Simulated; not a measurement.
The berkelium ion Bk+, configuration [Rn] 5f9 7s1. All-electron calculation, Dirac Kohn-Sham, LB94 model potential, spin-unpolarised, spherical densities, finite nucleus; open shells fill j = l - 1/2 first; Fermi nuclear charge, rms radius 5.82 fm (estimated from 0.836 A^(1/3) + 0.57 fm). Program: a radial shooting solver on a logarithmic mesh with Libxc functionals.

Unscreened Slater integrals over Kohn-Sham orbitals (eV). Large and small components are both included.

F0(7s1/2,7s1/2): 7.2424
F0(7s1/2,5f7/2): 9.0938
G3(7s1/2,5f7/2): 0.63858
F0(7s1/2,5f5/2): 9.1263
G3(7s1/2,5f5/2): 0.59140
F0(7s1/2,6p3/2): 8.7463
G1(7s1/2,6p3/2): 1.2135
F0(5f7/2,5f7/2): 20.082
F2(5f7/2,5f7/2): 9.7563
F4(5f7/2,5f7/2): 6.3034
F6(5f7/2,5f7/2): 4.6049
F0(5f7/2,5f5/2): 20.426
F2(5f7/2,5f5/2): 9.9415
F4(5f7/2,5f5/2): 6.4299
G2(5f7/2,5f5/2): 9.9269
G4(5f7/2,5f5/2): 6.4225
G6(5f7/2,5f5/2): 4.6949
F0(5f7/2,6p3/2): 15.817
F2(5f7/2,6p3/2): 6.8477
G2(5f7/2,6p3/2): 4.5484
G4(5f7/2,6p3/2): 3.3187
F0(5f5/2,5f5/2): 20.786
F2(5f5/2,5f5/2): 10.145
F4(5f5/2,5f5/2): 6.5709
F0(5f5/2,6p3/2): 15.972
F2(5f5/2,6p3/2): 6.7943
G2(5f5/2,6p3/2): 4.3564
G4(5f5/2,6p3/2): 3.2029
F0(6p3/2,6p3/2): 13.999
F2(6p3/2,6p3/2): 7.6225

The run behind this took 0.27 s (wall time) on one thread (processor not recorded).
